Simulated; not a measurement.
Program: an electronic-structure code. Geometries: PBE0-D4/def2-TZVP. ΔE: electronic, gas phase. CCSD(T)/CBS adds triple-zeta CCSD(T) − MP2 to the extrapolated MP2 energy (def2 sets, frozen cores). This one scheme is used for every species. DFT in def2-TZVPP. B3LYP here is the variant with VWN-RPA as its local correlation; programs differ in this. Scalar relativity is left out up to krypton. Each species was taken in one conformer, which may not be the lowest.

Reaction (hydrogenolysis of a Zn–O bond): `C[O][Zn][O]C` + H₂ → `C[O][ZnH]` + CH₃OH

CCSD(T)/CBS gives +1.8 kJ/mol.

(1) Another level gave +1.7 kJ/mol. Which?
A. B3LYP/def2-TZVPP
B. B2PLYP/def2-TZVPP
C. HF/def2-TZVPP
D. SCS-MP2/def2-TZVPP

Largest T1 diagnostic among the species: 0.017.

## Answers

(1) D. SCS-MP2/def2-TZVPP 1.7, B3LYP -10.2, B2PLYP -3.3, HF/def2-TZVPP -18.9 kJ/mol.

From BLYP to BHLYP (50 % exact exchange), in def2-TZVPP and without D4, ΔE moves by −9.0 kJ/mol. Leaving LDA and LC-ωPBE aside and taking each functional with its dispersion term where it has one, the values, not all of them listed here, spread over 12.8 kJ/mol, from B97M-V to BLYP-D4. The D4 term adds +5.0 kJ/mol with B3LYP and +2.8 kJ/mol with PBE0; it sums over pairs of atoms, weighted by their polarisabilities, and B3LYP, whose exchange is more repulsive, gets the larger term.

Wall-clock times of runs on species here (2 to 11 atoms): BLYP-D4/def2-TZVPP single point (4 runs), 0.1 to 2.1 s each; PBE0-D4/def2-TZVP vibrational analysis (4 runs), 0.15 s to 3 min each. They ran on 2 to 4 threads of AMD EPYC 7R13 or Arm Neoverse V2 (where recorded). Some hosts were shared with other jobs. The program was a development build.
